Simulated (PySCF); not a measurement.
A survey of 29Si NMR shifts

[PySCF 2.14: geometry: GFN2-xTB; shielding tensors at PBE0/pcSseg-1 (GIAO); non-relativistic Hamiltonian; gas phase; a single conformation; rapidly exchanging positions averaged]

Shieldings were converted by a linear fit to measured shifts: 29Si: δ = 279.94 − 0.822σ (rms 8.9 ppm, 72 shifts, 25.8 ppm with the 6 outliers that the fit left out vs TMS, solution or neat liquid). A few per cent of atoms miss by over 2 rms, more outside the fitted compound classes.

Problem. Give the 29Si shifts of `CN[Si@@](C)(N)[SiH3]`, `CC#C[Si@H](CCl)C(Cl)Cl`, `CC[C@@H]1C[C@@]1([SiH3])Cl`, `ClC[SiH2]C1=C[C@@H]1C(Cl)Cl`, `C#C[Si](O)(O)O[SiH2]C=C`, `C[SiH2][Si@H](O[SiH3])N(C)[SiH3]`, `N#C[Si@@H](N)CN[SiH3]`.

Solution. 
```tsv
compound	environment	δ (ppm)
[CH3:1][NH:2][Si@@:3]([CH3:4])([NH2:5])[SiH3:6]	Si3: silicon bonded to C, 2 N, Si	-10.3
[CH3:1][NH:2][Si@@:3]([CH3:4])([NH2:5])[SiH3:6]	Si6: silicon bonded to Si, 3 H	-111.5
CC#C[Si@H](CCl)C(Cl)Cl	silicon bonded to 3 C, H	-38.2
CC[C@@H]1C[C@@]1([SiH3])Cl	silicon bonded to C, 3 H	-58.7
ClC[SiH2]C1=C[C@@H]1C(Cl)Cl	silicon bonded to 2 C, 2 H	-51.1
[CH:1]#[C:2][Si:3]([OH:4])([OH:5])[O:6][SiH2:7][CH:8]=[CH2:9]	Si7: silicon bonded to C, O, 2 H	-36.2
[CH:1]#[C:2][Si:3]([OH:4])([OH:5])[O:6][SiH2:7][CH:8]=[CH2:9]	Si3: silicon bonded to C, 3 O	-74.3
[CH3:1][SiH2:2][Si@H:3]([O:4][SiH3:5])[N:6]([CH3:7])[SiH3:8]	Si3: silicon bonded to N, O, Si, H	-9.5
[CH3:1][SiH2:2][Si@H:3]([O:4][SiH3:5])[N:6]([CH3:7])[SiH3:8]	Si5: silicon bonded to O, 3 H	-44.2
[CH3:1][SiH2:2][Si@H:3]([O:4][SiH3:5])[N:6]([CH3:7])[SiH3:8]	Si8: silicon bonded to N, 3 H	-48.6
[CH3:1][SiH2:2][Si@H:3]([O:4][SiH3:5])[N:6]([CH3:7])[SiH3:8]	Si2: silicon bonded to C, Si, 2 H	-79.4
[N:1]#[C:2][Si@@H:3]([NH2:4])[CH2:5][NH:6][SiH3:7]	Si7: silicon bonded to N, 3 H	-50.1
[N:1]#[C:2][Si@@H:3]([NH2:4])[CH2:5][NH:6][SiH3:7]	Si3: silicon bonded to 2 C, N, H	-50.5
```

Run times: 7 timed runs behind this (PBE0/pcSseg-1 NMR shielding; inputs of 16 to 23 atoms) took 33 to 72 s of wall time each (median 53 s), on one thread of Arm Neoverse N1 or Arm Neoverse V1. The hosts were shared, so the times are rough.
